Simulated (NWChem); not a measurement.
System: CH$_{7}$AlO; SMILES of its parts O.[CH3][AlH2]

```xyz
10

Al     0.5889     0.0723    -0.1611
H      0.9684    -0.4295    -1.6562
H      1.6245    -0.3245     1.0225
C     -0.5179     1.6936     0.0458
H     -1.3640     1.7268    -0.6731
H      0.0916     2.6053    -0.1391
H     -0.9385     1.7956     1.0688
O     -0.6977    -1.5061     0.2146
H     -0.7022    -2.0984    -0.5636
H     -0.3346    -2.0397     0.9493
```
Atoms are numbered in this order, from 1.

Program: NWChem. Pople sets run with spherical d functions. All runs use the structure optimised with PBE-D3(BJ)/def2-SVP. Core excitations by TDA in a window of 1s orbitals, non-relativistic and unshifted: absolute energies depend strongly on the exact-exchange share.

For level O K edge, PBE0/def2-TZVP:

| Item | Value |
|---|---|
| first 1s excitation (eV) | 522.4 |
| dipole oscillator strength of the first | 0.0107 |
| first state with f > 0.002 (eV) | 522.4 |
| dipole oscillator strength of that state | 0.0107 |

Question: What are these values for level C K edge, PBE0/6-311G**?

Answer: 
| Item | Result |
|---|---|
| first 1s excitation (eV) | 275.1 |
| dipole oscillator strength of the first | 0.0007 |
| first state with f > 0.002 (eV) | 277.1 |
| dipole oscillator strength of that state | 0.0021 |
